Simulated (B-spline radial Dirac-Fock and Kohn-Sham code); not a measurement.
Relativistic shifts of the levels of Hs⁷²⁺

System: hassium as Hs⁷²⁺, configuration [Ar] 3d10 4s2 4p6 (predicted ground configuration).

Both columns are ΔSCF binding energies of the configuration average from an atomic code on a B-spline grid: non-relativistic Hartree-Fock with a point nucleus, and Dirac-Fock with a finite nucleus and the Coulomb interaction alone, averaged over the two j levels with weights 2j+1.

```tsv
shell	Hartree-Fock (eV)	Dirac-Fock (eV)	shift (eV)	shift (%)
1s	145625.6	179223.6	+33598.02	+23.07
2s	30116.9	39806.5	+9689.66	+32.17
2p	29406.9	32869.5	+3462.53	+11.77
3s	11260.1	13968.4	+2708.24	+24.05
3p	10920.7	12026.4	+1105.76	+10.13
3d	10305.5	10358.6	+53.09	+0.52
4s	5698.9	6693.0	+994.15	+17.44
4p	5525.3	5957.1	+431.83	+7.82
```

Relativity binds 1s, 2s, 2p, 3s, 3p, 3d, 4s, 4p more strongly, among those listed most of all 2s in relative terms.

Values without a named source are computed, but for edge energies of neutral atoms, which are taken from tables.
